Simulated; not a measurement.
Reactions of CH₇FGe₂ (`F[CH2][GeH2][GeH3]`).

Calculated with an electronic-structure code (gas phase, PBE0-D4/def2-TZVP geometries, no zero-point term in ΔE). CCSD(T)/CBS adds triple-zeta CCSD(T) − MP2 to the extrapolated MP2 energy (def2 sets, frozen cores). This one scheme is used for every species. DFT in def2-TZVPP. For Br, Ge outer-core shells are correlated without core-valence functions, which leaves a few kJ/mol of doubt a bond. Scalar relativity is left out up to krypton. Each species was taken in one conformer, which may not be the lowest.

```
                                                                          reaction  r2SCAN-D4 (kJ/mol)  ωB97X-V (kJ/mol)  CCSD(T)/CBS(def2) (kJ/mol)
`F[CH2][GeH2][GeH3]` + `[SiH3][GeH3]` → `[SiH3][GeH2][GeH2][GeH3]` + fluoromethane                 -72               -68                         -75
                                        `F[CH2][GeH2][GeH3]` → `[CH]F` + digermane                 389               373                         370
                            `F[CH2][GeH2][GeH3]` + HBr → `F[CH2][GeH2][Br]` + GeH₄                 -54               -57                         -52
                        `F[CH2][GeH2][GeH3]` + `C=CC=S` → `C=C(C=S)CF` + digermane                 -15               -15                         -11
                            `F[CH2][GeH2][GeH3]` + HCl → `F[CH2][GeH2][Cl]` + GeH₄                 -43               -46                         -38
          `F[CH2][GeH2][GeH3]` + `[OH][GeH3]` → `[GeH3][O][GeH3]` + `F[CH2][GeH3]`                   5                -1                           3
                   `F[CH2][GeH2][GeH3]` + H₂O → `[OH][GeH2][GeH3]` + fluoromethane                 -46               -47                         -41
     `F[CH2][GeH2][GeH3]` + digermane → `[GeH3][GeH2][GeH2][GeH3]` + fluoromethane                 -72               -68                         -76
                  `F[CH2][GeH2][GeH3]` + `NC=O` → `O=C[NH][GeH3]` + `F[CH2][GeH3]`                  23                16                          17
                             `F[CH2][GeH2][GeH3]` + H₂ → `[CH3][GeH2][GeH3]` + H–F                -122              -122                        -137
```

Largest T1 diagnostic: 0.018, for `[CH]F`.

Wall times of runs on species here (2 to 14 atoms): PBE0-D4/def2-TZVPP single point (24 runs), 0.05 to 12 s each on 2 to 4 threads, plus one NVIDIA H100 GPU for 2 of the runs; wB97X-V/def2-TZVPP single point (24 runs), 0.15 to 20 s each on 2 to 4 threads, plus one NVIDIA H100 GPU for 2 of the runs; CCSD(T)/def2-TZVPP single point (24 runs), 0.1 s to 4 min each on 2 to 4 threads, plus one NVIDIA H100 GPU for 4 of the runs; PBE0-D4/def2-TZVP vibrational analysis (21 runs), 0.15 s to 3.5 min each on 2 to 4 threads, plus one NVIDIA H100 GPU for 2 of the runs. They ran on various AMD EPYC, Arm Neoverse and Intel Xeon processors (where recorded). Some hosts and some GPUs were shared, so the times are rough. The program was a development build.
